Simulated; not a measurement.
Results of a calculation; reference values are marked as such.
Task: The americium ion Am48+, 47 electrons, occupied as [Kr] 4d10 4f1. Level of theory: Dirac Kohn-Sham, exchange-only PBE, spin-unpolarised, spherical densities, finite nucleus; open shells fill j = l - 1/2 first; Fermi nuclear charge, rms radius 5.9048 fm (a radial shooting solver on a logarithmic mesh with Libxc functionals). Some entries of the table are withheld. Estimate them.

orbital,occ.,eigenvalue (hartree),r(max) (bohr),<1/r> (bohr^-1)
1s1/2,2,-4679.308,0.007664,129.8
2s1/2,2,(1),0.04623,(2)
2p1/2,2,-922.7174,0.03266,(3)
2p3/2,4,-757.5576,0.04199,(4)
3s1/2,2,-303.2164,0.1304,12.08
3p1/2,2,-289.9420,0.1204,11.99
3p3/2,4,-250.9855,0.1385,9.507
3d3/2,4,-230.0832,0.1063,9.386
3d5/2,6,-222.3064,0.1111,8.904
4s1/2,2,-131.2960,0.2812,5.534
4p1/2,2,(5),0.2757,5.449
4p3/2,4,(6),0.3062,4.598
4d3/2,4,-103.8078,0.2900,4.466
4d5/2,6,-101.4270,0.2981,4.299
4f5/2,1,-90.12229,(7),4.110
4f7/2,0,-89.39252,(8),4.048

Result: 
(1) 2s1/2 eigenvalue (hartree): -951.7773
(2) 2s1/2 <1/r> (bohr^-1): 33.06
(3) 2p1/2 <1/r> (bohr^-1): 33.07
(4) 2p3/2 <1/r> (bohr^-1): 23.65
(5) 4p1/2 eigenvalue (hartree): -125.2813
(6) 4p3/2 eigenvalue (hartree): -113.1854
(7) 4f5/2 r(max) (bohr): 0.2416
(8) 4f7/2 r(max) (bohr): 0.2448

Time and hardware: the calculation behind this took 0.11 s of wall time on one thread (processor not recorded).
